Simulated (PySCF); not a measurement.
Al2Cl2F4, neutral, multiplicity 1. Atoms are numbered in the order given.

```xyz
8

Al     0.0000     0.0000     1.5809
Al     0.0000     0.0000    -1.5809
Cl     0.0000     1.6370     0.0000
F     -1.4488     0.0000     2.3729
F      1.4488     0.0000     2.3729
Cl     0.0000    -1.6370     0.0000
F     -1.4488     0.0000    -2.3729
F      1.4488     0.0000    -2.3729
```
Charge 0, spin multiplicity 1.

Geometry: B3LYP-D3(BJ)/def2-SVP. The isomer is the one that the SMILES or the coordinates give; other isomers of the formula were not compared.

Calculation: HF/def2-TZVP (PySCF).

The molecule is in vacuum.

Computed frontier levels, gap, dipole moment:
| Item | Value |
|---|---|
| highest occupied level | -14.63 eV |
| lowest empty level | 2.00 eV |
| orbital gap | 16.63 eV |
| dipole moment | 0.00 D |
| quadrupole, principal values (traceless, Buckingham form, about the centre of nuclear charge) | -9.50, -8.95, 18.44 D·Å |
